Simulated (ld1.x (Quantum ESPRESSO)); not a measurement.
## Scattering properties, PAW potential for hafnium

ld1.x (Quantum ESPRESSO) 7.5 input, shortened:

```
&input
   title='Hf', zed=72., rel=2, dft='PBE', iswitch=3,
   config='[Xe] 4f14 5d2 6s1.75 6p0.25', rel_dist='average'
 /
 &inputp
   pseudotype=3, lpaw=.true., tm=.true., lloc=-1, rcloc=2.90,
   nlcc=.true., new_core_ps=.true.,
   which_augfun='BG', rmatch_augfun=1.70
 /
6
6S  1  0   1.75   0.00  2.75  3.25  0.0
6S  1  0   0.00   1.80  2.75  3.25  0.0
5P  2  1   6.00   0.00  1.75  1.95  0.0
6P  3  1   0.25   0.00  1.75  1.95  0.0
5D  3  2   2.00   0.00  2.95  3.10  0.0
5D  3  2   0.00   0.50  2.95  3.10  0.0
 &test
   configts(1)='5p6 5d2 6s1.75 6p0.25'
 /
```

Open shells are filled in proportion to 2j + 1 (rel_dist='average').

The phase is arctan(r·u′/u) with u = r·R(r), unwrapped; energies in Ry, scanned from -5 to 5 Ry. A pole is an energy at which the radial function vanishes at the test radius. The pseudo phase is shifted by a multiple of π to meet the all-electron one at the reference energy, and phase errors are pseudo minus all-electron; the curves can meet again beyond the range given. Levels narrower than the energy grid can be missing from the lists of poles.

| channel | radius (bohr) | reference energy (Ry) | poles, all-electron | poles, pseudo | unbroken range about the reference energy with phases within 0.05 rad | phase error 1 Ry above the reference energy (rad) |
| --- | --- | --- | --- | --- | --- | --- |
| s | 3.55 | -0.39 | 0.47 | 0.47, 3.42 | -4.9 to 3.2 | -0.000 |
| p3/2 | 3.55 | -0.11 | -2.46, 1.50 | -2.46, 1.50 | below 3.5 | +0.000 |
| d3/2 | 3.55 | -0.24 | -0.02, 3.15 | -0.02, 3.06 | below 4.4 | -0.000 |
| d5/2 | 3.55 | -0.21 | 0.04, 3.23 | 0.04, 3.17 | below 4.7 | -0.000 |

The ghost test of this file was not conclusive.

Phases in the s channel:

```csv
E (Ry),all-electron,pseudo
-5.00,1.432,1.436
-4.74,1.433,1.431
-4.48,1.427,1.427
-4.22,1.422,1.422
-3.96,1.416,1.416
-3.70,1.409,1.409
-3.44,1.402,1.401
-3.18,1.393,1.393
-2.92,1.383,1.382
-2.66,1.370,1.370
-2.40,1.355,1.355
-2.14,1.336,1.336
-1.88,1.310,1.310
-1.62,1.275,1.274
-1.36,1.220,1.220
-1.10,1.125,1.124
-0.84,0.912,0.912
-0.58,0.228,0.228
-0.32,-0.928,-0.929
-0.06,-1.334,-1.334
0.20,-1.486,-1.486
0.46,-1.569,-1.569
0.72,-1.628,-1.628
0.98,-1.678,-1.678
1.24,-1.728,-1.729
1.50,-1.790,-1.790
1.76,-1.877,-1.877
2.02,-2.029,-2.029
2.28,-2.377,-2.382
2.54,-3.260,-3.289
2.80,-4.045,-4.076
3.06,-4.339,-4.372
3.32,-4.471,-4.540
3.58,-4.545,-7.621
3.84,-4.593,-7.717
4.10,-4.628,-7.761
4.36,-4.655,-7.791
4.62,-4.677,-7.815
4.88,-4.696,-7.836
```

Time and hardware: the calculation behind this took 2.5 s (wall time) on one thread (processor not recorded).
